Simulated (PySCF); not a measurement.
Calculation: PBE-D3(BJ)/def2-TZVP // r2SCAN-D4/def2-SVP run with PySCF. Gas-phase values, no solvent. One relaxed conformer stands for a flexible species; it need not be the lowest. 

Reference species: [Zr(Cl)4] (neutral, multiplicity 1).

```
Quantity                                                        Result
------------------------------------------------------------  --------
charge on the central atom (Mulliken)                           1.20 e
HOMO                                                          -8.34 eV
mean distance from the central atom to its bonded neighbours   2.330 Å
```

After one change: the charge on the central atom (Mulliken) increases by 0.17 e; the HOMO goes up by 1.24 eV; the mean distance from the central atom to its bonded neighbours falls by 0.190 Å.

Task: Name the change that produced these shifts. The new species is one of these.
A) [Zr(Cl)2(OCH3)2]
B) [Zr(OCH3)4]
C) [Zr(Cl)3(OCH3)]

Result: A, [Zr(Cl)2(OCH3)2]
